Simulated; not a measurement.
Results of a calculation; reference values are marked as such.
Ds31+, 79 electrons, occupied as [Kr] 4d10 4f14 5s2 5p(1/2: 2, 3/2: 3) 5d10 5f(5/2: 2, 7/2: 0) (not the ground configuration). Code: a radial shooting solver on a logarithmic mesh with Libxc functionals. Model: Dirac Kohn-Sham, PBE, spin-unpolarised, spherical densities, finite nucleus; Fermi nuclear charge, rms radius 6.05 fm (estimated from 0.836 A^(1/3) + 0.57 fm).

X-ray form factor f0, the Fourier transform of the density (f0(0) = 79):

sin(theta)/lambda (1/angstrom)  f0 (electrons)
0.05                                    78.834
0.1                                     78.338
0.15                                    77.526
0.2                                     76.415
0.25                                    75.032
0.3                                     73.406
0.4                                     69.570
0.5                                     65.207
0.6                                     60.617
0.8                                     51.731
1                                       44.207
1.25                                    37.079
1.5                                     31.820
2                                       24.045

The run behind this took 0.13 s of wall time on one thread (processor not recorded).
